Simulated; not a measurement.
Consider the formal loss of a carbene: `C[O][In]([CH3])[NH2]` → `[CH2]` (triplet) + `[CH3][In]([NH2])[OH]`.

Program: an electronic-structure code. Geometries: PBE0-D4/def2-TZVP. ΔE: electronic, gas phase. CBS: MP2 limit from def2 TZ/QZ plus the TZ coupled-cluster correction, frozen cores. This one scheme is used for every species. Functionals use def2-TZVPP. B3LYP here is the variant with VWN-RPA as its local correlation; programs differ in this. HSE06 is defined as in plane-wave codes. Triplets are unrestricted, without spin–orbit coupling. Elements past krypton have def2 core potentials. For In outer-core shells are correlated without core-valence functions, which leaves a few kJ/mol of doubt a bond. One conformer a species, not always the lowest.

`C[O][In]([CH3])[NH2]`:

Cartesian coordinates in Å:
```
C -0.003 -1.040 -2.139
O 0.379 0.110 -1.444
In 0.041 0.324 0.513
C 0.633 2.159 1.407
N -0.987 -1.270 1.200
H -1.081 -1.250 -2.067
H 0.529 -1.943 -1.799
H 0.231 -0.913 -3.203
H 1.054 2.806 0.639
H 1.382 1.979 2.179
H -0.228 2.647 1.863
H -0.999 -1.483 2.185
H -0.949 -2.126 0.666
```

`[CH2]` (triplet):

```xyz
3

C    -0.219   -0.034   -0.164
H     0.599   -0.685   -0.429
H    -0.380    0.719    0.592
```

`[CH3][In]([NH2])[OH]`:

```xyz
10

C    -1.713   -0.601   -0.609
In    0.098    0.115    0.248
N     1.919    0.399   -0.582
O     0.023    0.777    2.131
H    -2.548   -0.310    0.027
H    -1.851   -0.186   -1.607
H    -1.685   -1.689   -0.684
H     2.718    0.494    0.027
H     2.182   -0.134   -1.397
H     0.856    1.134    2.445
```

Is it downhill or uphill in electronic energy at CCSD(T)/CBS, and by how much? (An estimate is asked.)

The calculation gave: Uphill: ΔE = +3.87 eV.

What do these levels give: B3LYP-D4, HSE06-D4, CAM-B3LYP-D4, B2PLYP, PBE, CCSD/def2-SVP? (Estimate.)

The calculation gave: B3LYP-D4 3.87, HSE06-D4 3.88, CAM-B3LYP-D4 3.91, B2PLYP 3.81, PBE 3.92, CCSD/def2-SVP 3.75 eV.

Largest T1 diagnostic among the species: 0.015.

At CCSD(T), def2-SVP lies −0.03 eV from the extrapolated value and def2-TZVPP −0.09 eV. The D4 term adds +0.10 eV with B3LYP and +0.06 eV with PBE0; it sums over pairs of atoms, weighted by their polarisabilities, and B3LYP, whose exchange is more repulsive, gets the larger term.

Wall times of runs on species here (3 to 13 atoms): PBE0-D4/def2-TZVPP single point (3 runs), 0.5 to 7 s each on 2 to 4 threads, plus one NVIDIA H100 GPU for one of the runs; B3LYP-D4/def2-TZVPP single point (3 runs), 0.66 to 29 s each on 2 to 4 threads, plus one NVIDIA H100 GPU for one of the runs; CCSD(T)/def2-TZVPP single point (3 runs), 1 s to 1.7 min each on 2 to 4 threads, plus one NVIDIA H100 GPU for one of the runs; PBE0-D4/def2-TZVP vibrational analysis (3 runs), 1.9 s to 2.6 min each on 2 to 4 threads, plus one NVIDIA H100 GPU for one of the runs. They ran on AMD EPYC 7R13 or Arm Neoverse V2. The hosts and some GPUs were shared, and the program was a development build.
